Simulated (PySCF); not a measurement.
Gas-phase reaction: GeH3 + C4H6 (cyclic) + 3 H = Ge(CH3)4

Method: PySCF energies (xtb for GFN2) plus ideal-gas RRHO corrections (1 bar). † marks an energy on the PBE0/def2-TZVP geometry and frequencies; other levels use their own. MP2 freezes the core. 6-31G* has spherical d functions here. Open shells (unrestricted): GeH3 (multiplicity 2), H (multiplicity 2); the rest are closed-shell singlets. GFN2 has no spin-polarisation term. Ge: all electrons, no relativistic terms. GeH3: computed as isolated molecules; such fragments, hydroxides, amides, oligomers or adducts are transient or little studied in the gas. MP2 isn't extrapolated to the basis-set limit.

| level | ΔH°(298 K), kJ |
|---|---|
| GFN2-xTB | -1098 |
| HF/6-31G* | [?] |
| M06-2X/def2-TZVP† | -1140 |
| MP2/def2-SVP† | -1060 |
| PBE/def2-SVP | -1071 |
| PBE0/def2-SVP† | -1093 |
| PBE0/def2-TZVP | [?] |
| r2SCAN/def2-TZVP† | -1132 |
| LDA/def2-TZVP† | [?] |
| ωB97M-V/def2-TZVP† | -1141 |
| ωB97X-V/def2-TZVP† | [?] |

Task: What belongs in the gaps?

Result: 
- HF/6-31G*, ΔH°(298 K), kJ: -910
- PBE0/def2-TZVP, ΔH°(298 K), kJ: -1110
- LDA/def2-TZVP†, ΔH°(298 K), kJ: -1203
- ωB97X-V/def2-TZVP†, ΔH°(298 K), kJ: -1147
